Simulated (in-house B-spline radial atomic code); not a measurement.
Pa⁵⁺. Computed with a B-spline radial atomic code. Model: all-electron spherical atom, spin shells full or empty, radial basis limit, no spin-orbit coupling, Breit or QED, empty-state partial waves extrapolated as (l+1/2)^-4, RPA, G0W0 and static COHSEX of the highest shell as one setting changes (uncorrelated shells keep exact exchange).

Without the two-electron picture change, core correlation of heavy ions comes too large.

Given: element Pa; charge 5; filled core Xe; hamiltonian one-electron scalar X2C; mean-field start LDA VWN5; highest l of empty states 9; nuclear rms radius 5.6995 fm; highest mean-field shell 6p.

Shell: 4f 7 7, 5d 5 5, 6s 1 1, 6p 3 3 (electrons up and down).

```json
{"lowest nl shells left uncorrelated": "0", "RPA correlation energy (hartree)": "-7.9293", "G0W0 level (eV)": "-76.752", "G0W0 minus most complete (meV)": "0", "COHSEX level (eV)": "-79.755", "linearised minus solved G0W0 (meV)": "-41.7"}
{"lowest nl shells left uncorrelated": "1", "RPA correlation energy (hartree)": "?", "G0W0 level (eV)": "?", "G0W0 minus most complete (meV)": "?", "COHSEX level (eV)": "?", "linearised minus solved G0W0 (meV)": "?"}
{"lowest nl shells left uncorrelated": "2", "RPA correlation energy (hartree)": "-7.421", "G0W0 level (eV)": "-76.752", "G0W0 minus most complete (meV)": "0.4", "COHSEX level (eV)": "-79.755", "linearised minus solved G0W0 (meV)": "-41.7"}
{"lowest nl shells left uncorrelated": "3", "RPA correlation energy (hartree)": "-6.7737", "G0W0 level (eV)": "-76.751", "G0W0 minus most complete (meV)": "1.1", "COHSEX level (eV)": "-79.753", "linearised minus solved G0W0 (meV)": "-41.7"}
{"lowest nl shells left uncorrelated": "4", "RPA correlation energy (hartree)": "-6.5692", "G0W0 level (eV)": "-76.752", "G0W0 minus most complete (meV)": "0.8", "COHSEX level (eV)": "-79.754", "linearised minus solved G0W0 (meV)": "-41.7"}
{"lowest nl shells left uncorrelated": "5", "RPA correlation energy (hartree)": "-5.9311", "G0W0 level (eV)": "-76.756", "G0W0 minus most complete (meV)": "-3.5", "COHSEX level (eV)": "-79.764", "linearised minus solved G0W0 (meV)": "-41.7"}
{"lowest nl shells left uncorrelated": "6", "RPA correlation energy (hartree)": "-4.8556", "G0W0 level (eV)": "-76.748", "G0W0 minus most complete (meV)": "4.6", "COHSEX level (eV)": "-79.745", "linearised minus solved G0W0 (meV)": "-41.6"}
{"lowest nl shells left uncorrelated": "7", "RPA correlation energy (hartree)": "-4.6679", "G0W0 level (eV)": "-76.752", "G0W0 minus most complete (meV)": "0.3", "COHSEX level (eV)": "-79.752", "linearised minus solved G0W0 (meV)": "-41.7"}
{"lowest nl shells left uncorrelated": "8", "RPA correlation energy (hartree)": "-4.0998", "G0W0 level (eV)": "-76.78", "G0W0 minus most complete (meV)": "-27.2", "COHSEX level (eV)": "-79.815", "linearised minus solved G0W0 (meV)": "-42.1"}
{"lowest nl shells left uncorrelated": "9", "RPA correlation energy (hartree)": "-3.1111", "G0W0 level (eV)": "-76.753", "G0W0 minus most complete (meV)": "-0.8", "COHSEX level (eV)": "-79.768", "linearised minus solved G0W0 (meV)": "-41.6"}
{"lowest nl shells left uncorrelated": "10", "RPA correlation energy (hartree)": "-1.6772", "G0W0 level (eV)": "-76.658", "G0W0 minus most complete (meV)": "94.4", "COHSEX level (eV)": "-79.584", "linearised minus solved G0W0 (meV)": "-40"}
{"lowest nl shells left uncorrelated": "11", "RPA correlation energy (hartree)": "-1.5422", "G0W0 level (eV)": "-76.659", "G0W0 minus most complete (meV)": "93.6", "COHSEX level (eV)": "-79.591", "linearised minus solved G0W0 (meV)": "-40"}
{"lowest nl shells left uncorrelated": "12", "RPA correlation energy (hartree)": "-1.1233", "G0W0 level (eV)": "-76.649", "G0W0 minus most complete (meV)": "103.1", "COHSEX level (eV)": "-79.595", "linearised minus solved G0W0 (meV)": "-40.5"}
{"lowest nl shells left uncorrelated": "13", "RPA correlation energy (hartree)": "?", "G0W0 level (eV)": "?", "G0W0 minus most complete (meV)": "?", "COHSEX level (eV)": "?", "linearised minus solved G0W0 (meV)": "?"}
{"lowest nl shells left uncorrelated": "14", "RPA correlation energy (hartree)": "-0.23896", "G0W0 level (eV)": "-76.519", "G0W0 minus most complete (meV)": "233.6", "COHSEX level (eV)": "-79.152", "linearised minus solved G0W0 (meV)": "-42.1"}
```

Q: What follows for lowest nl shells left uncorrelated = 13?

A: RPA correlation energy -0.33892 hartree; G0W0 level -76.262 eV; G0W0 minus most complete 490.1 meV; COHSEX level -78.904 eV; linearised minus solved G0W0 -37 meV.

Q: What follows for lowest nl shells left uncorrelated = 1?

A: RPA correlation energy -7.6458 hartree; G0W0 level -76.752 eV; G0W0 minus most complete 0.3 meV; COHSEX level -79.755 eV; linearised minus solved G0W0 -41.7 meV.

Timing: 15 timed runs behind this took 1.8 to 9.5 s of wall time each (median 5.7 s), on one thread of Arm Neoverse N1. The hosts were shared, so the times are rough.
